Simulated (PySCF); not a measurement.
Calculation: PBE-D3(BJ)/def2-TZVP run with PySCF. Isolated molecules, 0 K electronic values unless said otherwise. One relaxed conformer stands for a flexible species; it need not be the lowest. 

Reference species (SMILES): `C=C[SiH]=C` (C–C–Si–C torsion 2°) (neutral, multiplicity 1).

```yaml
HOMO: -5.26 eV
LUMO: -2.55 eV
```

Changed species: `[SiH2]1C(C)=C1`.

What does the change do to the HOMO and LUMO?

the HOMO drops by 0.80 eV, to -6.06 eV; the LUMO rises by 1.55 eV, to -1.00 eV.
